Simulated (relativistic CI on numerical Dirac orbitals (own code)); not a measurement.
Radial Dirac CI calculation of I III.

Command:

```sh
python run_levels.py task.json out
```

Input:

```
atom I  Z=53  charge=2  electrons=51
nucleus A=127  rms_radius_fm=4.7500
hamiltonian dirac-coulomb  breit=on  qed=on  c_scale=2
orbitals kli  potential=per-configuration
slater_scale 1
correlation none
mixing on
grid step=0.0125 r_max=67.1
scf mixing=0.4 start=green max_iterations=150 tolerance=2e-08 node_fill=0.05
configurations
  [Kr] 4d10 5s2 5p3
end
```

Output:

```
SCF 1: [Kr] 4d10 5s2 5p3
 iter      energy (Ha)   residual   last orbital (Ha)
    1     -6954.087240   1.58e+00     -1.42427
    2     -6962.507528   5.58e-01     -1.12085
    3     -6963.504555   1.27e-01     -1.03396
    4     -6963.552208   3.47e-02     -1.05605
    5     -6963.553774   1.02e-02     -1.04969
    6     -6963.553174   3.32e-03     -1.04680
    7     -6963.553456   4.45e-04     -1.04832
    8     -6963.553430   8.57e-05     -1.04825
    9     -6963.553427   3.29e-06     -1.04821
   10     -6963.553427   8.38e-07     -1.04821
   11     -6963.553427   3.60e-09     -1.04821
orbital energies (Ha): 4s -7.1442  4p1/2 -5.5643  4p3/2 -5.4725  4d3/2 -2.8162  4d5/2 -2.8005  5s -1.4225  5p1/2 -1.0588  5p3/2 -1.0482
configuration averages (Ha): Dirac-Coulomb, Breit, QED
  5p3                          -6963.553427    1.310225    2.582022
levels: no., configuration, term, J, E (cm-1), weight
   1 5p3                    4S*  3/2              0.0  1.00
   2 5p3                    2D*  3/2          16951.8  0.98
   3 5p3                    2D*  5/2          17216.8  1.00
   4 5p3                    2P*  1/2          28593.9  1.00
   5 5p3                    2P*  3/2          28982.7  0.98
lowest total energy -6959.739600 Ha
end: converged
```

Against the reference input this run has: speed of light × 2. The reference run ends at -7105.768085 Ha with Breit and QED terms. With a changed speed of light or nuclear radius the levels are not those of the real ion, and the QED model is not rescaled.

With so few configurations and no correlation, terms lie too far apart (by 10 to 50 % or more near neutrality), their order can be wrong, and levels of other configurations are missing.
